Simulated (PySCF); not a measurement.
**Steps of a relaxation of ThO2(NH3)4**

ThO2(NH3)4 (singlet). PySCF 2.14.0, RKS TPSS, Th Stuttgart RSC 1997 with ECP60, O def2-SVP, N def2-SVP, H def2-SVP; non-relativistic Hamiltonian with scalar-relativistic core potentials where named; density fitting; no spin-orbit coupling. Origin of the start: template. Columns: position (Å) and force (eV/Å). Energies are counted from the last step; some of the 10 steps are shown. Forces carry noise of the integration grid, about 0.01 to 0.03 eV/Å.

Run from Python with OMP_NUM_THREADS=4. Where DIIS fails, smearing, a level shift and second-order steps follow.
It took 6.7 min on 4 threads of AMD EPYC 7R43 64-Core Processor (Zen 3), on a shared host, from the converged density of the start.

```xyz
19
step 0  E = 1.887 eV
Th    0.0000    0.0000    0.0000     0.00    0.00    0.00
O     0.0000    0.0000    1.8248     0.00    0.00    6.50
O     0.0000    0.0000   -1.8248     0.00    0.00   -6.50
N     2.5260    0.0000    0.0000     1.53   -0.24    0.00
H     2.9240   -0.4696    0.8133     0.12   -0.02    0.37
H     2.9240   -0.4696   -0.8133     0.12   -0.02   -0.37
H     2.9240    0.9392    0.0000     0.18    0.27    0.00
N     0.0000    2.5260    0.0000     0.24    1.53    0.00
H     0.4696    2.9240    0.8133     0.02    0.12    0.37
H     0.4696    2.9240   -0.8133     0.02    0.12   -0.37
H    -0.9392    2.9240    0.0000    -0.27    0.18    0.00
N    -2.5260    0.0000    0.0000    -1.53    0.24    0.00
H    -2.9240    0.4696    0.8133    -0.12    0.02    0.37
H    -2.9240    0.4696   -0.8133    -0.12    0.02   -0.37
H    -2.9240   -0.9392    0.0000    -0.18   -0.27    0.00
N     0.0000   -2.5260    0.0000    -0.24   -1.53    0.00
H    -0.4696   -2.9240    0.8133    -0.02   -0.12    0.37
H    -0.4696   -2.9240   -0.8133    -0.02   -0.12   -0.37
H     0.9392   -2.9240    0.0000     0.27   -0.18    0.00
```

```xyz
19
step 3  E = 0.188 eV
Th    0.0000    0.0000    0.0000     0.00    0.00    0.00
O     0.0000    0.0000    2.0201     0.00    0.00   -0.49
O     0.0000    0.0000   -2.0201     0.00    0.00    0.49
N     2.6691   -0.0099    0.0000     0.15    0.03    0.00
H     3.0269   -0.4702    0.8421     0.14   -0.01   -0.01
H     3.0269   -0.4702   -0.8421     0.14   -0.01    0.01
H     3.0284    0.9494    0.0000     0.13    0.00    0.00
N     0.0099    2.6691    0.0000    -0.03    0.15    0.00
H     0.4702    3.0269    0.8421     0.01    0.14   -0.01
H     0.4702    3.0269   -0.8421     0.01    0.14    0.01
H    -0.9494    3.0284    0.0000     0.00    0.13    0.00
N    -2.6691    0.0099    0.0000    -0.15   -0.03    0.00
H    -3.0269    0.4702    0.8421    -0.14    0.01   -0.01
H    -3.0269    0.4702   -0.8421    -0.14    0.01    0.01
H    -3.0284   -0.9494    0.0000    -0.13    0.00    0.00
N    -0.0099   -2.6691    0.0000     0.03   -0.15    0.00
H    -0.4702   -3.0269    0.8421    -0.01   -0.14   -0.01
H    -0.4702   -3.0269   -0.8421    -0.01   -0.14    0.01
H     0.9494   -3.0284    0.0000     0.00   -0.13    0.00
```

```xyz
19
step 6  E = 0.003 eV
Th    0.0000    0.0000    0.0000     0.00    0.00    0.00
O     0.0000    0.0000    1.9876     0.00    0.00   -0.02
O     0.0000    0.0000   -1.9876     0.00    0.00    0.02
N     2.8028   -0.0074    0.0000    -0.11    0.00    0.00
H     3.1820   -0.4698    0.8334     0.04    0.00    0.00
H     3.1820   -0.4698   -0.8334     0.04    0.00    0.00
H     3.1815    0.9458    0.0000     0.04    0.00    0.00
N     0.0074    2.8028    0.0000     0.00   -0.11    0.00
H     0.4698    3.1820    0.8334     0.00    0.04    0.00
H     0.4698    3.1820   -0.8334     0.00    0.04    0.00
H    -0.9458    3.1815    0.0000     0.00    0.04    0.00
N    -2.8028    0.0074    0.0000     0.11    0.00    0.00
H    -3.1820    0.4698    0.8334    -0.04    0.00    0.00
H    -3.1820    0.4698   -0.8334    -0.04    0.00    0.00
H    -3.1815   -0.9458    0.0000    -0.04    0.00    0.00
N    -0.0074   -2.8028    0.0000     0.00    0.11    0.00
H    -0.4698   -3.1820    0.8334     0.00   -0.04    0.00
H    -0.4698   -3.1820   -0.8334     0.00   -0.04    0.00
H     0.9458   -3.1815    0.0000     0.00   -0.04    0.00
```

Where does the relaxation end?

It converges at step 9 in C4h:
```xyz
19
step 9  E = 0
Th    0.0000    0.0000    0.0000
O     0.0000    0.0000    1.9857
O     0.0000    0.0000   -1.9857
N     2.8089   -0.0068    0.0000
H     3.1974   -0.4685    0.8306
H     3.1974   -0.4685   -0.8306
H     3.1984    0.9432    0.0000
N     0.0068    2.8089    0.0000
H     0.4685    3.1974    0.8306
H     0.4685    3.1974   -0.8306
H    -0.9432    3.1984    0.0000
N    -2.8089    0.0068    0.0000
H    -3.1974    0.4685    0.8306
H    -3.1974    0.4685   -0.8306
H    -3.1984   -0.9432    0.0000
N    -0.0068   -2.8089    0.0000
H    -0.4685   -3.1974    0.8306
H    -0.4685   -3.1974   -0.8306
H     0.9432   -3.1984    0.0000
```

How did the contacts change?


| contact | start (Å) | end (Å) |
| --- | --- | --- |
| Th1–O2 (O) | 1.825 | 1.986 |
| Th1–O3 (O) | 1.825 | 1.986 |
| Th1–N4 (NH3) | 2.526 | 2.809 |
| Th1–N8 (NH3) | 2.526 | 2.809 |
| Th1–N12 (NH3) | 2.526 | 2.809 |
| Th1–N16 (NH3) | 2.526 | 2.809 |


No frequency check is given that shows the relaxed geometry to be a minimum.
